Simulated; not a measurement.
# Energy profile

The step: C₂H₈OSi (C[SiH](C)O) → C₂H₆Si (C=[SiH]C) + H₂O; bonds formed: O2–H4; bonds broken: Si1–O2, C3–H4 (atoms numbered as in the saddle structure below).

Si1  (-0.364, 0.218, -0.490)
O2  (0.457, 1.520, 0.738)
C3  (1.161, -0.033, -1.296)
H4  (1.271, 1.190, 0.173)
H5  (-1.394, 1.128, -1.046)
C6  (-1.081, -0.997, 0.729)
H7  (0.568, 1.273, 1.667)
H8  (1.360, 0.440, -2.254)
H9  (1.720, -0.951, -1.135)
H10  (-1.731, -0.516, 1.463)
H11  (-0.288, -1.534, 1.257)
H12  (-1.678, -1.739, 0.194)
(Å)

Electronic energies by CCSD(T) at an estimated basis limit (MP2 extrapolated from triple and quadruple zeta, plus CCSD(T) − MP2 in triple zeta), on PBE0-D4/def2-TZVP structures; C2H8OSi, closed shell; no counterpoise correction. Basis: def2-TZVPP and def2-QZVPP; cores frozen in the correlated methods. Extrapolation: Hartree–Fock as exp(−7.88 √X), correlation as X^−2.97.

Problem. Give the profile in kcal/mol, counted from the start structure. (Judge from chemistry; the value comes from the calculation.)

Solution. By the calculation:
| point | kcal/mol |
| --- | --- |
| start structure | 0.00 |
| saddle | 75.69 |
| end structure | 73.00 |
| separated: C2H6Si (linked as [CH2][SiH][CH3]; Si1, C3, H5, C6, H8, H9, H10, H11, H12; singlet) + H2O (O2, H4, H7; singlet) | 75.95 |

T1 diagnostic: at most 0.013. The restricted Hartree–Fock reference is unstable towards an unrestricted one at one or more of these structures.

For scale, one of the runs: CCSD(T)/def2-TZVPP, 247 basis functions, launched by `dft run in.yaml --threads 4 --pin off --events-out ev --progress --plain --max-ram 9574MiB`. The run took 3.3 min on 4 CPU threads of an AMD EPYC (shared host), with 5.1 GiB of host memory at its peak.
